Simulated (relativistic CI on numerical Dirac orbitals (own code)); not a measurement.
These numbers are calculated, not measured: Dirac-Coulomb-Breit CI, separate exchange-only KLI orbitals for each configuration, model QED (radiative potential, 1s self-energy scaled to tabulated hydrogen-like ionisation energies), valence Slater integrals scaled by 0.85, P86 correlation estimate, and configurations built on the next ion tied to the tabulated ionisation energy (semi-empirical) (own radial code, finite nucleus).

Configuration list (outside the closed core [Rn]): 5f¹³7s², 5f¹³7s7d, 5f¹³7s8s, 5f¹³7s8p, 5f¹³7s7p, 5f¹³7s8d, 5f¹³7s9s, 5f¹³7s7f, 5f¹³7s8f, 5f¹³7p², 5f¹³6d², 5f¹⁴7s, 5f¹³7s6d, 5f¹⁴7p, 5f¹³6d7p, 5f¹³7s6f, 5f¹⁴6d, 5f¹²7s²6d, 5f¹³7s9p, 5f¹³7s5g, 5f¹²7s²7p, 5f¹⁴7d, 5f¹³7d², 5f¹²7s²8p. Levels of other configurations are missing.

Configurations that consist of the next ion and one excited electron were tied to the tabulated ionisation energy; Rydberg ones are usually within 1,000 to 3,000 cm⁻¹ and the lowest ones within about 6,000 (9,000 in d shells), while levels on excited terms of the next ion carry the error of that term, and the other configurations can be misplaced by 10,000 cm⁻¹ or more. Rates follow the energies as ν³ (E1, M1) or ν⁵ (E2), so rates, branching and lifetimes can be off by large factors. The fine structure of a lone outer electron comes out too small, for d and f at times inverted, and misplaced configurations move strength between like terms.

Outline of the computed level scheme of Md I. Lowest level of each configuration: 5f¹³7s² ²F°7/2 at 0.0000 eV; 5f¹³7s7p ⁴D7/2 at 2.2197 eV; 5f¹²7s²6d ⁴F9/2 at 2.7525 eV; 5f¹³7s6d ⁴P°5/2 at 3.1029 eV; 5f¹²7s²7p ⁴G°11/2 at 3.1571 eV.

Some strong electric-dipole decays among the lowest 45 levels: 5f¹³7s7p ²D5/2 → 5f¹³7s² ²F°7/2 (2.7e+08 s⁻¹); 5f¹³7s7p ²G9/2 → 5f¹³7s² ²F°7/2 (1.8e+08 s⁻¹); 5f¹³7s7p ²F7/2 → 5f¹³7s² ²F°7/2 (9.6e+07 s⁻¹); 5f¹³7s7p ²F7/2 → 5f¹³7s² ²F°7/2 (8.8e+07 s⁻¹); 5f¹³7s7p ⁴G9/2 → 5f¹³7s² ²F°7/2 (6.0e+06 s⁻¹); 5f¹³7s7p ⁴D5/2 → 5f¹³7s² ²F°7/2 (5.8e+06 s⁻¹); 5f¹³7s6d ⁴D°7/2 → 5f¹³7s7p ⁴D7/2 (5.3e+06 s⁻¹); 5f¹³7s6d ²G°7/2 → 5f¹³7s7p ⁴D7/2 (4.2e+06 s⁻¹).

Rates of lines that live on the mixing of spin multiplicities can be off by large factors.

LS names give the leading component of a level, which can be under half, so a name can repeat, a term be missing and a line seem to break the LS rules.

Timing: the calculation behind this took 16 s on one thread (processor not recorded).
